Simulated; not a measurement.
## Ligand redistribution between two centres

Start structure (CH$_{9}$AlOSi, closed shell), relaxed at PBE0-D4/def2-TZVP:

Al1  (-0.249, -1.315, 0.696)
C2  (-1.771, -0.073, 0.538)
H3  (-0.269, -2.666, -0.174)
H4  (0.541, -1.342, 2.086)
Si5  (1.340, 1.253, -0.715)
O6  (1.096, -0.407, -0.502)
H7  (0.335, 1.786, -1.661)
H8  (1.199, 1.833, 0.632)
H9  (2.706, 1.424, -1.262)
H10  (-2.625, -0.453, 1.110)
H11  (-1.557, 0.924, 0.941)
H12  (-2.116, 0.050, -0.494)
H13  (1.369, -1.012, -1.197)
(Å)

The step: CH₅Al ([CH3][AlH2]) + SiH₄O ([OH][SiH3]) → CH₆Si ([CH3][SiH3]) + AlH₃O ([OH][AlH2]); bonds formed: C2–Si5; dative contacts that become bonds: Al1–O6; bonds broken: Al1–C2, Si5–O6. Basis: def2-TZVPP and def2-QZVPP; cores frozen in the correlated methods. Extrapolation: Hartree–Fock as exp(−7.88 √X), correlation as X^−2.97. Energies below are by CCSD(T) at an estimated basis limit (MP2 extrapolated from triple and quadruple zeta, plus CCSD(T) − MP2 in triple zeta).

Task: What are the electronic barrier and the energy of the step, from the start structure to the end structure? (To be estimated.)

Result: By the calculation: Barrier 93.2 kJ/mol; step energy 13.6 kJ/mol (uphill); reverse barrier, their difference, 79.6 kJ/mol. Barrier and step energy count from the start structure, the reverse barrier from the end structure.

The saddle point: One imaginary mode of 296i cm⁻¹.
```json
{"pair": "Al1–O6", "start (Å)": "2.02", "saddle (Å)": "1.80", "end (Å)": "1.70"}
{"pair": "C2–Si5", "start (Å)": "3.61", "saddle (Å)": "2.14", "end (Å)": "1.88"}
{"pair": "Al1–C2", "start (Å)": "1.97", "saddle (Å)": "2.14", "end (Å)": "3.03"}
{"pair": "Si5–O6", "start (Å)": "1.69", "saddle (Å)": "1.87", "end (Å)": "3.93"}
```

Zero-point energy (harmonic, PBE0-D4): ZPE is 234.9 kJ/mol at the start and 238.9 kJ/mol at the saddle, so the barrier goes from 93.2 to 97.2 kJ/mol.

T1 diagnostic: at most 0.012.

Ligand swaps between two centres remove the fluorinated layer in thermal atomic layer etching, and scramble precursors in the gas phase.

Labels in which every atom is bracketed show which atoms are joined, not bond orders.

For scale, one of the runs: CCSD(T)/def2-TZVPP, 272 basis functions, launched by `dft run in.yaml --threads 4 --pin off --events-out ev --progress --plain --max-ram 9574MiB`. Time: 2.7 min of wall clock on 4 CPU threads of an Intel Xeon; the host was shared. Peak host memory: 6.8 GiB.
